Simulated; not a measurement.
Gas-phase electronic energies from the program, PBE0-D4/def2-TZVP geometries. CCSD(T)/CBS is the MP2 limit (def2-TZVPP, def2-QZVPP) plus CCSD(T) − MP2 in def2-TZVPP, frozen cores. DFT in def2-TZVPP. One conformer a species, not always the lowest.

Reaction (redistribution): `[CH3][AlH][Cl]` + `CC(C)OB(N)F` → `CC(C)[O][AlH][Cl]` + `CB(N)F`

| species | BHLYP energy (Eh) |
| --- | --- |
| `[CH3][AlH][Cl]` | -743.22740 |
| `CC(C)OB(N)F` | -374.54097 |
| `CC(C)[O][AlH][Cl]` | -897.10311 |
| `CB(N)F` | -220.67452 |

Problem. Work out ΔE.

Solution. ΔE = (-897.10311) + (-220.67452) − (-743.22740) − (-374.54097) = -0.00926 Eh = -5.8 kcal/mol. CCSD(T)/CBS gives -6.2 kcal/mol.

Largest T1 diagnostic among the species: 0.011.

Leaving LDA and LC-ωPBE aside and taking each functional with its dispersion term where it has one, the values, not all of them listed here, spread over 1.9 kcal/mol, from BLYP-D4 to HSE06-D4. LDA lies +1.1 kcal/mol from PBE without D4. From BLYP to BHLYP (50 % exact exchange), in def2-TZVPP and without D4, ΔE moves by +1.0 kcal/mol.

Wall times of runs on species here: PBE0-D4/def2-TZVP vibrational analysis (4 runs), 58 s to 2.2 min each. They ran on 2 threads of AMD EPYC 7R13 (where recorded), plus one NVIDIA H100 GPU for 2 of the runs. Some shared hosts and GPUs; development build.
